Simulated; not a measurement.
The aim was a calculation of HCl3HfO, triplet, geometry from GFN2-xTB (such geometries of metal compounds can be far from the true shape) (the multiplicity is a formal guess) (core potentials on Hf) with SVWN5/def2-SVP run with an electronic-structure code.

The input:
Input:
```yaml
crystal:
  periodic: [true, true, true]
  atoms:
    - {symbol: Hf, position_ang: [-0.25391723, 0.02380365, -0.00703782]}
    - {symbol: Cl, position_ang: [2.05370461, -0.28485160, -0.14568113]}
    - {symbol: Cl, position_ang: [0.78412019, 0.82168926, 1.98619609]}
    - {symbol: Cl, position_ang: [-0.68139523, -0.85758220, -2.04098144]}
    - {symbol: O, position_ang: [-1.96315385, 0.43822037, 0.50337864]}
    - {symbol: H, position_ang: [-2.67203119, 0.23303130, -0.11237606]}
basis:
  gaussian:
    orbitals: def2-SVP
hamiltonian:
  xc: {name: SVWN5}
magnetization: {spin_polarized: true, initial_magnetization: 2}
```

The log (banner, timings and long lists left out):

```
Error: YAML parse error: error: line 2 column 3: crystal: missing field `lattice` (a structure is typed as `lattice` and `atoms`, a molecule's as `atoms` in Å alone, or read from a run's directory, `checkpoint`)
 --> <input>:2:3
  |
1 | crystal:
2 |   periodic: [true, true, true]
  |   ^ crystal: missing field `lattice` (a structure is typed as `lattice` and `atoms`, a molecule's as `atoms` in Å alone, or read from a run's directory, `checkpoint`)
3 |   atoms:
4 |     - {symbol: Hf, position_ang: [-0.25391723, 0.02380365, -0.00703…
  |
```

Diagnose this run.

periodic was left true beside a Gaussian basis. The program stops before any SCF cycle: `Error: YAML parse error: error: line 2 column 3: crystal: missing field 'lattice' (a structure is typed as 'lattice' and 'atoms', a molecule's as 'atoms' in Å alone, or read from a run's directory, 'checkpoint')`. Mend: periodic: [false, false, false].
```diff
 crystal:
-  periodic: [true, true, true]
+  periodic: [false, false, false]
   atoms:
```
The mended run converges to -1498.98799 Eh.
